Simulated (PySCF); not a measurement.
Match each property card to its molecule.

Structures:
1. `Fc1ccccc1Br`
2. `CC(C)F`
3. `CCCOC(C)=O`
4. `FC1=CC=CC=C1Cl`

Card P (geometry PBE0-D3(BJ)/def2-SVP):
* Rotational constants A, B, C: 7.838, 1.171, 1.045 GHz
* Dipole moment (PBE0/pcSseg-1): 2.10 D
* Largest of the computed one-bond spin–spin couplings (means over like bonds) (B3LYP/pcJ-1, spin–dipole term left out): 13C–1H +149.8 (×2), 13C–1H +136.2 (×3), 13C–1H +132.9 (×2), 13C–1H +132.4 (×3), 13C–13C +64.4, 13C–13C +41.8, 13C–13C +36.9, 17O–13C +36.1 Hz
* Isotropic shieldings of nuclei other than C and H, by class (GIAO PBE0/pcSseg-1): -123 (1 O), 120 (1 O) ppm
* HOMO energy (PBE0/pcSseg-1): -7.89 eV
* 13C chemical shifts (computed TMS as zero) by class (GIAO PBE0/pcSseg-1): 173.7 (1 C), 67.7 (1 C), 24.4 (1 C), 21.8 (1 C), 11.0 (1 C) ppm

Card Q (geometry PBE0-D3(BJ)/def2-SVP):
* Rotational constants A, B, C: 8.786, 8.127, 4.822 GHz
* Largest of the computed one-bond spin–spin couplings (means over like bonds) (B3LYP/pcJ-1, spin–dipole term left out for some pairs): 19F–13C -224.9, 13C–1H +151.3, 13C–1H +132.9 (×6), 13C–13C +41.2 (×2) Hz
* 13C chemical shifts (computed TMS as zero) by class (GIAO PBE0/pcSseg-1): 86.2 (1 C), 24.3 (2 C) ppm
* Dipole moment (PBE0/pcSseg-1): 1.88 D
* Point group: Cs

Card R (geometry PBE0-D3(BJ)/def2-SVP):
- Rotational constants A, B, C: 2.927, 1.552, 1.014 GHz
- Point group: Cs
- Isotropic shieldings of nuclei other than C and H, by class (GIAO PBE0/pcSseg-1): 290 (1 F), 760 (1 Cl) ppm
- 13C chemical shifts (computed TMS as zero) by class (GIAO PBE0/pcSseg-1): 166.1 (1 C), 136.9 (1 C), 133.0 (1 C), 132.0 (1 C), 129.1 (1 C), 121.7 (1 C) ppm

Card S (geometry PBE0-D3(BJ)/def2-SVP):
- Rotational constants A, B, C: 2.842, 0.992, 0.735 GHz
- Largest of the computed one-bond spin–spin couplings (means over like bonds) (B3LYP/pcJ-1 (pcSseg-1 on Br), spin–dipole term left out for some pairs): 19F–13C -314.1, 13C–1H +174.7, 13C–1H +171.5, 13C–1H +170.8, 13C–1H +170.3, 13C–13C +81.1, 13C–13C +76.6, 13C–13C +70.2 Hz
- Point group: Cs
- Dipole moment (PBE0/pcSseg-1): 2.38 D

Each SMILES stands for a single optimised conformer of the isolated species, non-relativistic unless stated. Electronic properties by PySCF. NMR classes are plain means over equivalent atoms (diastereotopic ones count apart unless rotation or inversion swaps them), as if these changed places fast.

Problem. Which card belongs to which structure?

Solution. P = 3, Q = 2, R = 4, S = 1. What ties each card to its structure:
- 1 (card S), C6H4BrF, monoisotopic mass 173.9 u, 8 heavy atoms: an asymmetric top with C = 0.735 GHz, the lowest such constant on the cards; dipole 2.38 D.
- 2 (card Q), C3H7F, monoisotopic mass 62.1 u, 4 heavy atoms: 3 C in 2 classes; the least shielded carbon (86.2 ppm) is an sp3 C–F carbon; an asymmetric top with C = 4.822 GHz, the highest such constant on the cards; dipole 1.88 D.
- 3 (card P), C5H10O2, monoisotopic mass 102.1 u, 7 heavy atoms: 5 C in 5 classes; the least shielded carbon (173.7 ppm) is an ester carbonyl carbon; an asymmetric top with C = 1.045 GHz; dipole 2.10 D.
- 4 (card R), C6H4ClF, monoisotopic mass 130.0 u, 8 heavy atoms: 6 C in 6 classes; the least shielded carbon (166.1 ppm) is an aromatic C–F carbon; an asymmetric top with C = 1.014 GHz.

Cost: 11 timed runs behind this (inputs of 11 to 17 atoms) took 6.9 to 92 s of wall time each (median 36 s), on one thread of Intel Xeon at 2.3 GHz. For example: PBE0/pcSseg-1 NMR shielding (4 runs), 6.9 to 36 s each; B3LYP/pcJ-1 indirect spin-spin coupling (2 runs), 9 to 58 s each; PBE0-D3(BJ)/def2-SVP geometry optimisation (4 runs), 7.5 to 92 s each. This isn't a like-for-like benchmark. The hosts were shared with other jobs.
